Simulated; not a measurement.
Consider the ligand exchange at the Si–O bond: `C[SiH](O)[SiH2]O` + HCl → `C[SiH](Cl)[SiH2]O` + H₂O.

Gas-phase electronic energies from the program, PBE0-D4/def2-TZVP geometries. CBS: MP2 limit from def2 TZ/QZ plus the TZ coupled-cluster correction, frozen cores. This one scheme is used for every species. Functionals use def2-TZVPP. B3LYP here is the variant with VWN-RPA as its local correlation; programs differ in this. Each species was taken in one conformer, which may not be the lowest.

```tsv
level	ΔE (kJ/mol)	difference from CCSD(T)/CBS
r2SCAN-D4	-16.0	1.8
PBE0-D4	-21.1	-3.3
B3LYP-D4	-14.1	3.7
ωB97X-V	-13.8	4.0
ωB97M-V	-14.9	2.9
B2PLYP	-11.2	6.6
r2SCAN	-15.4	2.4
PBE0	-18.8	-1.0
B3LYP	-10.0	7.8
HF/def2-TZVPP	-8.4	9.4
MP2/def2-TZVPP	-16.1	1.7
SCS-MP2/def2-TZVPP	-12.1	5.7
CCSD/def2-TZVPP	-10.0	7.8
CCSD(T)/def2-TZVPP	-11.4	6.4
MP2/def2-QZVPP	-19.8	-2.0
SCS-MP2/def2-QZVPP	-15.7	2.1
CCSD(T)/CBS	-17.8	0
```

Largest T1 diagnostic among the species: 0.012.

In def2-TZVPP, CCSD(T) changes the Hartree–Fock value by −3.0 kJ/mol (the triples alone add −1.4 kJ/mol) and MP2 changes it by −7.8 kJ/mol. The D4 term adds −4.1 kJ/mol with B3LYP and −2.3 kJ/mol with PBE0; it sums over pairs of atoms, weighted by their polarisabilities, and B3LYP, whose exchange is more repulsive, gets the larger term.

CCSD(T)/CBS has its own doubt, a few kJ/mol and more with outer-core shells, so smaller differences from it don't rank the levels.

Wall times of runs on species here (2 to 13 atoms): B97M-V/def2-TZVPP single point (2 runs), 0.55 to 0.7 s each on 2 threads; CCSD(T)/def2-TZVPP single point (4 runs), 0.25 s to 4.7 min each on 2 to 4 threads. They ran on Arm Neoverse V1 or Arm Neoverse V2 (where recorded). Some hosts were shared, and the program was a development build.
